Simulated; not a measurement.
Program: an electronic-structure code. Geometries: PBE0-D4/def2-TZVP. ΔE: electronic, gas phase. CCSD(T)/CBS adds triple-zeta CCSD(T) − MP2 to the extrapolated MP2 energy (def2 sets, frozen cores). This one scheme is used for every species. Functionals use def2-TZVPP. B3LYP here is the variant with VWN-RPA as its local correlation; programs differ in this. Each species was taken in one conformer, which may not be the lowest.

Reaction (silylene formation by 1,1-elimination): `CC[SiH2]O` → `CC` + `O[SiH]`

(1) Is it downhill or uphill in electronic energy at CCSD(T)/CBS, and by how much? (Estimate.)

(2) What do these levels give: PBE-D4, revPBE-D4, CAM-B3LYP-D4, PBE, B3LYP, HF/def2-QZVPP? (Estimate.)

Largest T1 diagnostic among the species: 0.016.

Results:

(1) The program gave: Uphill: ΔE = +42.7 kcal/mol.

(2) The program gave: PBE-D4 41.1, revPBE-D4 40.5, CAM-B3LYP-D4 42.6, PBE 38.9, B3LYP 37.0, HF/def2-QZVPP 39.9 kcal/mol.

From r2SCAN to r2SCAN0 (25 % exact exchange), in def2-TZVPP and without D4, ΔE moves by +1.3 kcal/mol. In def2-TZVPP, CCSD(T) changes the Hartree–Fock value by +1.3 kcal/mol (the triples alone add +0.4 kcal/mol) and MP2 changes it by +5.3 kcal/mol.

Wall-clock times of runs on species here (4 to 12 atoms): revPBE-D4/def2-TZVPP single point (3 runs), 0.3 to 1 s each; CCSD(T)/def2-QZVPP single point (2 runs), 8.5 s to 4.8 min each. They ran on 2 to 4 threads of Arm Neoverse V2 or Intel Xeon Platinum 8581C (where recorded). Some hosts were shared, so the times are rough. The program was a development build.
